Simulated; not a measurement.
The numbers below are computed, except where a source is named.
All-electron atom: Ir2+ in [Xe] 4f14 5d7 (the NIST ground configuration).

Code: a radial shooting solver on a logarithmic mesh with Libxc functionals. Model: scalar-relativistic Kohn-Sham, BLYP, spin-polarised, spherical densities, point nucleus; open shells are filled with parallel spins first (spin-orbit coupling, left out, can overturn this in heavy ions).

Energy parts (hartree):
| part | energy |
|---|---|
| total | -17827.5867 |
| kinetic | 19826.2241 |
| electron-nucleus | -44193.8627 |
| Hartree | 6886.6644 |
| exchange-correlation | -346.6125 |

Orbitals (lengths in bohr, moments of r in powers of bohr):
orbital  occ.  eigenvalue (hartree)   <1/r>       <r^4>      <r^2>
1s up       1             -2798.973   92.25   4.803e-07  0.0004192
1s down     1             -2798.973   92.25   4.803e-07  0.0004192
2s up       1             -490.1656   21.60  0.00007116   0.006414
2s down     1             -490.1586   21.60  0.00007116   0.006414
2p up       3             -425.8731   19.36  0.00005700   0.005363
2p down     3             -425.8675   19.36  0.00005700   0.005363
3s up       1             -115.1305   8.005    0.002590    0.04147
3s down     1             -115.1280   8.005    0.002590    0.04147
3p up       3             -96.33657   7.338    0.002822    0.04244
3p down     3             -96.33379   7.338    0.002822    0.04244
3d up       5             -75.66401   6.918    0.002173    0.03516
3d down     5             -75.65909   6.918    0.002173    0.03516
4s up       1             -25.06046   3.420     0.05916     0.2022
4s down     1             -25.05359   3.419     0.05915     0.2022
4p up       3             -18.89757   3.095     0.07907     0.2308
4p down     3             -18.89116   3.095     0.07902     0.2308
4d up       5             -11.33503   2.766      0.1121     0.2649
4d down     5             -11.32761   2.766      0.1118     0.2647
4f up       7              -2.93131   2.314      0.2681     0.3525
4f down     7              -2.91964   2.318      0.2621     0.3498
5s up       1              -4.26926   1.375       1.690      1.076
5s down     1              -4.21876   1.382       1.667      1.068
5p up       3              -2.68343   1.164       3.219      1.456
5p down     3              -2.62049   1.170       3.190      1.447
5d up       5              -0.92258  0.8028       16.68      3.073
5d down     2              -0.85419  0.7959       18.40      3.184
6s up       0              -0.81050  0.4998       77.24      7.231
6s down     0              -0.77109  0.4859       85.54      7.588
6p up       0              -0.53190  0.3913       198.5      11.54
6p down     0              -0.50978  0.3778       222.1      12.20

The highest occupied level is 5d down at -23.244 eV. The density falls to 0.001 e/bohr^3 at r = 3.62 bohr. Spin moment in Bohr magnetons: 3.

Timing: the calculation behind this took 0.36 s (wall time) on one thread (processor not recorded).
